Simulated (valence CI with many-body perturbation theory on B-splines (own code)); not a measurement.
Questions on Lr⁵³⁺

Method: valence CI with perturbative core correlation (CI+MBPT): four valence electrons over a frozen Dirac-Fock core [Kr] 4d10, a basis of 8 s, 8 p, 9 d, 9 f, 6 g, 3 h, 2 i functions for each j, with the one-electron correlation potential Σ1, the two-electron term Σ2, the three-electron term Σ3, Breit, model QED; selected CI, second order for the rest, scaled by the run's own slope (own B-spline code, finite nucleus).

The last digits are not significant, and no measured levels were compared; by estimate large intervals hold to a few tenths of a per cent, small ones and those within an open d or f shell to about a per cent. Core correlation moves these levels by up to 13000 cm⁻¹, and in measured spectra 5 to 20 % of such shifts remained as error; rates that hang on mixing are uncertain with them. Only levels of the ground parity were solved; by the run's estimate the other parity begins above the list, which can be wrong where configurations are misplaced.

Levels are named by their leading jj configuration (3d3/2^4 stands for four electrons in 3d with j = 3/2), which in mixed levels can hold well under half, so a name can repeat and another be missing.

Rates and lifetimes use the calculated energies. Strong lines usually hold to 10 to 20 %, long lifetimes can be off by a factor of two.

(1) What is the ground level?

(2) What is the ionisation energy?

(3) How well does LS coupling describe the low levels?

(4) Name the longest-lived excited levels whose lifetime is computed, and their main decay.

Answers

(1) (4f5/2^4) J=4, composition 40 % 4f⁴ ³H + 37 % 4f⁴ ⁵I + 10 % 4f⁴ ¹G, g = 0.780.

(2) 3035.3 eV; NIST lists 2960 ± 150 eV (theoretical).

(3) Among the lowest 20 levels the leading LS term, summed over configurations, holds 39 % on average. For single configurations the figures are 39 % in LS and 95 % in jj coupling. Terms mix most in the J = 4 level at 366400 cm⁻¹, where the leading one holds 21 %.

(4) (4f5/2^4) J=2 at 52429 cm⁻¹ lives 26.2 s, mostly by E2 to (4f5/2^4) J=4; (4f5/2^3 4f7/2) J=8 at 247760 cm⁻¹ lives 907 ms, mostly by M1 to (4f5/2^3 4f7/2) J=7; (4f5/2^3 4f7/2) J=7 at 242520 cm⁻¹ lives 145 ms, mostly by M1 to (4f5/2^3 4f7/2) J=6.

Run time: the run behind this needed 3.7 min of wall time on one thread of Intel Xeon at 2.3 GHz. The host was shared with other jobs, which can slow a run.
